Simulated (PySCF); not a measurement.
**TDDFT excited states: C4H7F5N2Si**

Compound: C₄H₇F₅N₂Si.
SMILES with atom numbers: `[CH3:1][NH:2][SiH2:3]/[N:4]=[CH:5]/[C:6]([F:7])([F:8])[C:9]([F:10])([F:11])[F:12]` (hydrogens: H13, H14, H15 on C1; H16 on N2; H17, H18 on Si3; H19 on C5)

Computed with TDDFT PBE0/def2-SVPD, vertical, gas phase, core orbitals frozen in the response (PySCF). The structure is a single PBE0-D3(BJ)/def2-SVP conformer in the gas phase; no vibrational or solvent corrections. Torsions of this conformer, `[CH3:1][NH:2][SiH2:3]/[N:4]=[CH:5]/[C:6]([F:7])([F:8])[C:9]([F:10])([F:11])[F:12]`: C1–N2–Si3–N4 76°, N2–Si3–N4–C5 -120°, N4–C5–C6–F7 -16°, C5–C6–C9–F10 57°.

Question: What does the calculation give for the low-lying excited states?

Answer: 

| state | E (eV) | ν̃ (cm⁻¹) | f | \|μ\| (D) | main configurations (H = HOMO, L = LUMO) |
| --- | --- | --- | --- | --- | --- |
| S1 | 3.93 | 31680 | 0.0003 | 0.15 | H-1→L (59%), H→L (40%) |
| S2 | 4.65 | 37530 | 0.030 | 1.31 | H→L (60%), H-1→L (39%) |
| S3 | 6.29 | 50740 | 0.0010 | 0.21 | H→L+1 (94%) |
| S4 | 6.77 | 54570 | 0.076 | 1.72 | H-2→L (84%), H-3→L (10%) |
| S5 | 6.91 | 55720 | 0.051 | 1.40 | H→L+2 (78%) |
| S6 | 7.04 | 56820 | 0.0049 | 0.43 | H-1→L+1 (68%), H→L+3 (19%) |
| S7 | 7.24 | 58380 | 0.044 | 1.27 | H→L+3 (57%), H-1→L+1 (15%), H→L+4 (13%) |
| S8 | 7.34 | 59170 | 0.014 | 0.70 | H-1→L+2 (48%), H→L+4 (24%), H→L+3 (12%) |
| S9 | 7.45 | 60090 | 0.012 | 0.66 | H→L+4 (41%), H-1→L+2 (36%) |
| S10 | 7.51 | 60570 | 0.139 | 2.21 | H-3→L (72%), H-2→L (10%), H-4→L (9%) |

Triplets (Tamm–Dancoff): T1 3.31 eV, H-1→L (73%), H→L (24%); T2 4.35 eV, H→L (68%), H-1→L (22%); T3 4.99 eV, H-2→L (42%), H-4→L (26%), H-3→L (13%); T4 6.08 eV, H→L+1 (86%).

The lowest singlet lies at 3.93 eV (316 nm, ultraviolet) and is dark (f under 0.0005); its leading configuration is HOMO-1→LUMO (59%). The most intense listed level is S10 at 7.51 eV (165 nm, f = 0.139), 3.58 eV above S1. It is the last of those listed, so stronger ones may follow. Löwdin shares by element: HOMO nitrogen 61%, carbon 11% or more, silicon 8% (atoms not listed hold the other 20%); LUMO carbon 41% or more, nitrogen 34% or more, silicon 6% (atoms not listed hold the other 19%). Weighted by f, the mean energy of these states is 6.99 eV. Orbital energies (eV): HOMO-3 -10.25, HOMO-2 -9.64, HOMO-1 -7.88, HOMO -7.28, LUMO -1.75, LUMO+1 0.36, LUMO+2 0.68. The listed states span 3.58 eV, and the widest gap between neighbours is 1.64 eV (S2 to S3). Singlets were solved by full linear response, triplets in the Tamm–Dancoff approximation.

The TDDFT PBE0/def2-SVPD run behind this (19 atoms in its input) took 63 s on 2 threads of AMD EPYC 7B13, with a peak memory of 1.8 GiB. The host was shared, so the time is rough.
